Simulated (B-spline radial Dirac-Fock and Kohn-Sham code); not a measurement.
Pa⁶⁺: non-radiative channels of the 4f5/2 vacancy

System: Pa⁶⁺, configuration [Xe] 4f14 5d10 6s2 6p5.

Level of theory: one-electron (LDA, Dirac) transition rates at Dirac-Fock energies; a radial finite-basis atomic code. Kinetic energies are configuration averages from the vacuum level; the two-hole energies are estimated from single-hole states.

```
transition  kinetic energy (eV)  width (meV)  share (%)
   N6-O2P2                 8.83         3.23        5.2
   N6-O2P3                20.17         6.42       10.3
   N6-O3P1                    –         3.21        5.1
   N6-O3P2                    –         2.00        3.2
   N6-O4O4                71.46         10.0       16.1
   N6-O4O5                79.01         16.3       26.1
   N6-O5O5                87.04         2.93        4.7
   N6-O4P2                158.7         4.65        7.5
   N6-O5P2                166.2         3.52        5.6
   N6-O4P3                170.0         3.60        5.8
```

A dash stands for an energy that rests on an unreliable hole state.

Channels within a few eV of threshold rest on estimated energies and may be closed in reality. The listed channels hold 90 % of the non-radiative rate. Summed by principal shells, of 0.0623 eV in all: NOP 51.7 %, NOO 47.0 %, NPP 1.4 %.

Values without a named source are computed, but for edge energies of neutral atoms, which are taken from tables.
